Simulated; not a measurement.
Po II, configuration [Xe] 4f14 5d10 6s1 6p3 7s1 (not the ground configuration). Calculated with a radial shooting solver on a logarithmic mesh with Libxc functionals: scalar-relativistic Kohn-Sham, BP86, spin-polarised, spherical densities, finite nucleus; open shells are filled with parallel spins first (spin-orbit coupling, left out, can overturn this in heavy ions); Fermi nuclear charge, rms radius 5.5628 fm.

Local quantities along the radius. ELF = 1/(1 + alpha^2) is the electron localisation function; alpha = (tau - tau_W)/tau_unif compares the Pauli kinetic energy density with that of the uniform gas (summed over spins). tau is taken from the large components.

r (bohr)    ELF    alpha
0.001843  0.999  0.02890
0.002538  0.999  0.03591
0.003496  0.998  0.04814
0.004814  0.995  0.07121
0.006629  0.986   0.1194
0.009203  0.947   0.2364
0.01267   0.784   0.5256
0.01745   0.449    1.109
0.02403   0.343    1.384
0.0331    0.569   0.8700
0.04595   0.742   0.5894
0.06327   0.576   0.8584
0.08714   0.350    1.362
0.12      0.619   0.7838
0.1653    0.659   0.7198
0.2294    0.290    1.565
0.3159    0.629   0.7673
0.4351    0.662   0.7141
0.5991    0.319    1.461
0.8251    0.585   0.8424
1.136     0.618   0.7856
1.577     0.385    1.264
2.172     0.549   0.9056
2.991     0.456    1.093
4.119     0.307    1.502
5.673     0.778   0.5344
7.875     0.969   0.1778
10.85     0.990   0.1012

On this mesh the ELF has minima near r = 0.024, 0.087, 0.23, 0.60, 1.6, 4.1 bohr, which separate the shells, and maxima near 0.046 (0.74), 0.14 (0.71), 0.37 (0.72), 0.97 (0.68), 2.5 (0.58).

Timing: the calculation behind this took 0.3 s of wall time on one thread (processor not recorded).
